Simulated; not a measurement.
Consider the redistribution: `C[SiH](Cl)N[SiH2]Cl` + `B[Si](F)(F)F` → `F[Si](F)(F)[SiH2]Cl` + `BN[SiH](C)Cl`.

Computed with an electronic-structure code on PBE0-D4/def2-TZVP structures; ΔE is electronic, products minus reactants. CBS: MP2 limit from def2 TZ/QZ plus the TZ coupled-cluster correction, frozen cores. Functionals use def2-TZVPP. One conformer a species, not always the lowest.

```tsv
level	ΔE (kcal/mol)	difference from CCSD(T)/CBS
PBE-D4	-21.8	-4.6
PBE0-D4	-19.9	-2.7
ωB97M-V	-17.7	-0.5
PBE	-22.4	-5.2
CCSD/def2-TZVPP	-16.6	0.6
CCSD(T)/def2-TZVPP	-17.3	-0.1
HF/def2-QZVPP	-14.3	2.9
MP2/def2-QZVPP	-16.6	0.6
SCS-MP2/def2-QZVPP	-16.2	1.0
MP2/CBS(def2)	-16.6	0.6
CCSD(T)/CBS	-17.2	0
```

Largest T1 diagnostic among the species: 0.012.

The D4 term adds +0.9 kcal/mol with B3LYP and +0.5 kcal/mol with PBE0; it sums over pairs of atoms, weighted by their polarisabilities, and B3LYP, whose exchange is more repulsive, gets the larger term. In def2-TZVPP, CCSD(T) changes the Hartree–Fock value by −2.9 kcal/mol (the triples alone add −0.7 kcal/mol) and MP2 changes it by −2.4 kcal/mol. From PBE to PBE0 (25 % exact exchange), in def2-TZVPP and without D4, ΔE moves by +1.9 kcal/mol.

B3LYP here is the variant with VWN-RPA as its local correlation; programs differ in this.

CCSD(T)/CBS has its own doubt, a few kJ/mol and more with outer-core shells, so smaller differences from it don't rank the levels.

Wall-clock times of runs on species here (7 to 13 atoms): PBE-D4/def2-TZVPP single point (4 runs), 2.1 to 3.2 s each on 2 to 4 threads, plus one NVIDIA H100 GPU for one of the runs; CCSD(T)/def2-TZVPP single point (4 runs), 6 s to 3.8 min each on 2 to 4 threads, plus one NVIDIA H100 GPU for one of the runs. They ran on AMD EPYC 7R13 or Arm Neoverse V1 (where recorded). Some hosts and some GPUs were shared, and the program was a development build.
